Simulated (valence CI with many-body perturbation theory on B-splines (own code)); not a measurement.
## E1 line list for Lv CXII

Level of theory: valence CI with perturbative core correlation (CI+MBPT): three valence electrons over a frozen Dirac-Fock core [He], a basis of 11 s, 11 p, 9 d, 7 f, 5 g, 2 h, 1 i functions for each j, with the one-electron correlation potential Σ1, the two-electron term Σ2, the three-electron term Σ3, Breit, model QED; selected CI, second order for the rest (own B-spline code, finite nucleus).

No measured spectrum was set against this ion. As an estimate, large intervals hold to a few tenths of a per cent, small ones and those within an open d or f shell to about a per cent. The start configuration was taken from a lighter ion of the sequence.

Lines 101 to 150 of 296 in falling wavelength, among levels below 50040 eV, chosen from the strongest by gf and those to the six lowest levels. Wavelengths and rates use the calculated energies. Electric multipoles are in the length gauge, E1 and E2 with the static RPA response of the core. Weak lines are less certain than strong ones. Lines between different terms over intervals too small for the method are left out, as are lines whose strength nearly cancels. The highest levels of a list are the least certain.

Levels are named by their leading jj configuration (3d3/2^4 stands for four electrons in 3d with j = 3/2), which in mixed levels can hold well under half, so a name can repeat and another be missing. Letters in brackets count levels of one name in rising energy.

| λ vac (Å) | Upper | Lower | A (s⁻¹) | S (a.u.) |
| --- | --- | --- | --- | --- |
| 1.343 | (2s^2 4f5/2) J=5/2 | (2s^2 3d3/2) J=3/2 | 2.16e+15 | 1.55e-02 |
| 1.343 | (2s 2p1/2 4f5/2) J=7/2 | (2s 2p1/2 3d3/2) J=5/2 | 2.19e+15 | 2.09e-02 |
| 1.342 | (2s 2p1/2 4f5/2) J=5/2 [b] | (2s 2p1/2 3d3/2) J=5/2 | 3.59e+14 | 2.57e-03 |
| 1.338 | (2s 2p1/2 4f5/2) J=5/2 [b] | (2s 2p1/2 3d3/2) J=3/2 [a] | 1.43e+14 | 1.02e-03 |
| 1.336 | (2p1/2^2 4d5/2) J=5/2 | (2p1/2^2 3p3/2) J=3/2 | 1.06e+15 | 7.51e-03 |
| 1.335 | (2s 2p1/2 4d5/2) J=3/2 | (2s 2p1/2 3p3/2) J=1/2 | 7.89e+14 | 3.71e-03 |
| 1.335 | (2s 2p1/2 4d5/2) J=5/2 [b] | (2s 2p1/2 3p3/2) J=3/2 [b] | 8.93e+14 | 6.29e-03 |
| 1.334 | (2s 2p1/2 4d5/2) J=3/2 | (2s 2p1/2 3p3/2) J=3/2 [b] | 2.41e+14 | 1.13e-03 |
| 1.334 | (2s 2p1/2 4d5/2) J=5/2 [a] | (2s 2p1/2 3p3/2) J=3/2 [a] | 1.06e+15 | 7.47e-03 |
| 1.333 | (2s 2p1/2 4d5/2) J=7/2 | (2s 2p1/2 3p3/2) J=5/2 | 1.07e+15 | 1.00e-02 |
| 1.332 | (2s 2p1/2 4d5/2) J=5/2 [b] | (2s 2p1/2 3p3/2) J=5/2 | 1.65e+14 | 1.16e-03 |
| 1.332 | (2s^2 4d5/2) J=5/2 | (2s^2 3p3/2) J=3/2 | 1.07e+15 | 7.48e-03 |
| 1.089 | (2s 2p1/2 4p1/2) J=3/2 | (2s 2p1/2 3s) J=1/2 [b] | 3.08e+14 | 7.87e-04 |
| 1.084 | (2p1/2^2 4p1/2) J=1/2 | (2p1/2^2 3s) J=1/2 | 8.50e+14 | 1.07e-03 |
| 1.081 | (2s 2p1/2 4p1/2) J=1/2 [a] | (2s 2p1/2 3s) J=1/2 [a] | 6.87e+14 | 8.55e-04 |
| 1.080 | (2s 2p1/2 4p1/2) J=3/2 | (2s 2p1/2 3s) J=3/2 | 4.85e+14 | 1.20e-03 |
| 1.078 | (2s^2 4p1/2) J=1/2 | (2s^2 3s) J=1/2 | 8.61e+14 | 1.07e-03 |
| 1.077 | (2s 2p1/2 4p1/2) J=1/2 [b] | (2s 2p1/2 3s) J=3/2 | 6.91e+14 | 8.51e-04 |
| 0.9538 | (2s 2p1/2 4d3/2) J=3/2 [b] | (2s 2p1/2 3p1/2) J=1/2 [b] | 2.92e+14 | 5.01e-04 |
| 0.9464 | (2p1/2^2 4d3/2) J=3/2 | (2p1/2^2 3p1/2) J=1/2 | 5.34e+14 | 8.93e-04 |
| 0.9455 | (2s^2 4d3/2) J=3/2 | (2s^2 3p1/2) J=1/2 | 5.10e+14 | 8.51e-04 |
| 0.9445 | (2s 2p1/2 4d3/2) J=3/2 [a] | (2s 2p1/2 3p1/2) J=1/2 [a] | 4.92e+14 | 8.19e-04 |
| 0.9438 | (2s 2p1/2 4d3/2) J=5/2 | (2s 2p1/2 3p1/2) J=3/2 | 5.50e+14 | 1.37e-03 |
| 0.9130 | (2s^2 2p3/2) J=3/2 | (2s 2p1/2^2) J=1/2 | 2.50e+13 | 3.75e-05 |
| 0.8690 | (2s 2p1/2 2p3/2) J=3/2 [a] | (2s^2 2p1/2) J=1/2 | 1.21e+13 | 1.56e-05 |
| 0.8660 | (2s 2p3/2^2) J=5/2 | (2s^2 2p3/2) J=3/2 | 4.65e+14 | 8.94e-04 |
| 0.8635 | (2p1/2 2p3/2^2) J=3/2 | (2s 2p1/2 2p3/2) J=1/2 | 1.20e+15 | 1.53e-03 |
| 0.8630 | (2p1/2 2p3/2^2) J=3/2 | (2s 2p1/2 2p3/2) J=3/2 [b] | 1.62e+14 | 2.05e-04 |
| 0.8626 | (2p1/2 2p3/2^2) J=5/2 | (2s 2p1/2 2p3/2) J=3/2 [b] | 1.48e+15 | 2.81e-03 |
| 0.8598 | (2p1/2 2p3/2 3s) J=1/2 | (2s 2p1/2 3s) J=1/2 [b] | 9.20e+14 | 5.77e-04 |
| 0.8597 | (2p1/2 2p3/2 3s) J=3/2 [b] | (2s 2p1/2 3s) J=1/2 [b] | 1.05e+15 | 1.32e-03 |
| 0.8583 | (2p3/2^3) J=3/2 | (2s 2p3/2^2) J=3/2 | 2.94e+15 | 3.67e-03 |
| 0.8580 | (2p3/2^3) J=3/2 | (2s 2p3/2^2) J=1/2 | 7.20e+14 | 8.98e-04 |
| 0.8575 | (2p1/2 2p3/2 3p1/2) J=3/2 [a] | (2s 2p1/2 3p1/2) J=3/2 | 6.60e+14 | 8.22e-04 |
| 0.8575 | (2p1/2 2p3/2 3p1/2) J=5/2 | (2s 2p1/2 3p1/2) J=3/2 | 1.46e+15 | 2.72e-03 |
| 0.8572 | (2s 2p1/2 2p3/2) J=3/2 [b] | (2s^2 2p1/2) J=1/2 | 1.95e+15 | 2.43e-03 |
| 0.8572 | (2p1/2^2 2p3/2) J=3/2 | (2s 2p1/2^2) J=1/2 | 1.44e+15 | 1.80e-03 |
| 0.8569 | (2p1/2 2p3/2 3p1/2) J=3/2 [b] | (2s 2p1/2 3p1/2) J=1/2 [b] | 1.43e+15 | 1.78e-03 |
| 0.8568 | (2s 2p1/2 2p3/2) J=1/2 | (2s^2 2p1/2) J=1/2 | 2.00e+15 | 1.24e-03 |
| 0.8563 | (2p1/2 2p3/2 3p1/2) J=1/2 | (2s 2p1/2 3p1/2) J=1/2 [a] | 1.30e+15 | 8.07e-04 |
| 0.8563 | (2p1/2 2p3/2 3p1/2) J=3/2 [a] | (2s 2p1/2 3p1/2) J=1/2 [a] | 8.13e+14 | 1.01e-03 |
| 0.8555 | (2p1/2 2p3/2^2) J=1/2 | (2s 2p1/2 2p3/2) J=1/2 | 9.97e+14 | 6.16e-04 |
| 0.8552 | (2p1/2 2p3/2 3s) J=5/2 | (2s 2p1/2 3s) J=3/2 | 1.44e+15 | 2.67e-03 |
| 0.8550 | (2p1/2 2p3/2^2) J=1/2 | (2s 2p1/2 2p3/2) J=3/2 [b] | 2.02e+15 | 1.25e-03 |
| 0.8545 | (2s 2p3/2 3p1/2) J=1/2 | (2s^2 3p1/2) J=1/2 | 1.88e+15 | 1.16e-03 |
| 0.8542 | (2s 2p3/2 3p1/2) J=3/2 [b] | (2s^2 3p1/2) J=1/2 | 1.82e+15 | 2.24e-03 |
| 0.8541 | (2s 2p3/2 3s) J=1/2 | (2s^2 3s) J=1/2 | 1.91e+15 | 1.18e-03 |
| 0.8540 | (2p1/2 2p3/2 3s) J=3/2 [a] | (2s 2p1/2 3s) J=1/2 [a] | 1.25e+15 | 1.54e-03 |
| 0.8539 | (2p1/2 2p3/2 3s) J=3/2 [b] | (2s 2p1/2 3s) J=3/2 | 4.00e+14 | 4.92e-04 |
| 0.8532 | (2p1/2 2p3/2^2) J=3/2 | (2s 2p1/2 2p3/2) J=5/2 | 1.54e+14 | 1.88e-04 |

Cost: the calculation behind this took 1.8 min on one thread of Arm Neoverse V1. The host was shared, so the time is rough.
